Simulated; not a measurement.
`C/C=C/C(=O)OC` + H₂ → `C/C=C/C=O` + CH₃OH at 500 K and 1 bar (hydrogenolysis of a C–O bond).

Calculated with an electronic-structure code (gas phase, PBE0-D4/def2-TZVP geometries, no zero-point term in ΔE). CBS: MP2 limit from def2 TZ/QZ plus the TZ coupled-cluster correction, frozen cores. This one scheme is used for every species. Double bonds are as drawn, so ΔE can hold a change between cis and trans. One conformer a species, not always the lowest.

```
        species  CCSD(T)/CBS energy (Eh)  H − E (kJ/mol)  S (J/(mol·K))
`C/C=C/C(=O)OC`               -345.41237           379.2          444.3
             H₂                 -1.17544            41.0          145.5
    `C/C=C/C=O`               -230.96378           275.0          366.9
          CH₃OH               -115.61712           157.0          265.4
```

H − E and S are ideal-gas, rigid-rotor, harmonic terms from PBE0-D4/def2-TZVP, for one conformer and one mirror image of each species. For small species the MP2-based limit differs from directly extrapolated CCSD(T) by up to some mEh (0.8 for H₂); such offsets cancel only in part. 1 Eh = 2625.50 kJ/mol, R = 8.31446 J/(mol·K).

Question: By hand: ΔE, ΔH, ΔS and ΔG.

Answer: ΔE = (-230.96378) + (-115.61712) − (-345.41237) − (-1.17544) = 0.00691 Eh = 18.1 kJ/mol. Δ(H − E) = 275.0 + 157.0 − 379.2 − 41.0 = 11.8, so ΔH = 29.9 kJ/mol. ΔS = 366.9 + 265.4 − 444.3 − 145.5 = 42.5 J/(mol·K). ΔG = 29.9 − 500 × (42.5)/1000 = 8.6 kJ/mol.

Question: By hand: the equilibrium constant, and the temperature at which ΔG would vanish if ΔH and ΔS stayed fixed.

Answer: log₁₀ K = −ΔG/(RT ln 10) = -0.9. ΔG = 0 at ΔH/ΔS = 704 K.

TΔS isn't small against ΔH here. A doubt of 5 kJ/mol in ΔE shifts log₁₀ K by 0.5 here. Other conformers and mirror images would add mixing entropy, several J/(mol·K) or more a flexible species. These are equilibria of isolated gas molecules and say nothing of rates. Largest T1 diagnostic: 0.014 (customary marks: 0.02 for closed shells, 0.045 for open ones).

Wall times of runs on species here (2 to 15 atoms): PBE0-D4/def2-TZVP relaxation (4 runs), 0.15 to 26 s each on 2 to 4 threads, plus one NVIDIA H100 GPU for one of the runs; PBE0-D4/def2-TZVP vibrational analysis (4 runs), 0.15 s to 4.3 min each on 2 to 4 threads, plus one NVIDIA H100 GPU for one of the runs. They ran on AMD EPYC 7R13 or Arm Neoverse V1 (where recorded). Some hosts and some GPUs were shared, so the times are rough. The program was a development build.
